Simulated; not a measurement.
Consider the isomerisation: `O/C=[C](\[AlH2])[SiH3]` → `O[SiH]1C[CH2][AlH]1`.

Gas-phase electronic energies from the program, PBE0-D4/def2-TZVP geometries. CCSD(T)/CBS is the MP2 limit (def2-TZVPP, def2-QZVPP) plus CCSD(T) − MP2 in def2-TZVPP, frozen cores. DFT in def2-TZVPP. Each species was taken in one conformer, which may not be the lowest.

**Question.** Is it downhill or uphill in electronic energy at CCSD(T)/CBS, and by how much? (An estimate is asked.)

**Answer.** Computed: Downhill: ΔE = -1.32 eV.

**Question.** What do these levels give: r2SCAN-D4, B2PLYP, r2SCAN, PBE0, MP2/def2-TZVPP, CCSD(T)/def2-TZVPP? (Estimate.)

**Answer.** Computed: r2SCAN-D4 -1.23, B2PLYP -1.19, r2SCAN -1.24, PBE0 -1.37, MP2/def2-TZVPP -1.33, CCSD(T)/def2-TZVPP -1.26 eV.

Largest T1 diagnostic among the species: 0.014.

In def2-TZVPP, CCSD(T) changes the Hartree–Fock value by −0.26 eV (the triples alone add +0.03 eV) and MP2 changes it by −0.33 eV. From PBE to PBE0 (25 % exact exchange), in def2-TZVPP and without D4, ΔE moves by −0.10 eV.

Wall times of runs on species here (12 atoms): PBE0-D4/def2-TZVPP single point (2 runs), 2.8 to 5.5 s each; PBE0-D4/def2-TZVP vibrational analysis, 3.5 min. They ran on 4 threads of Arm Neoverse V1 or Arm Neoverse V2 (where recorded). Some hosts were shared, so the times are rough. The program was a development build.
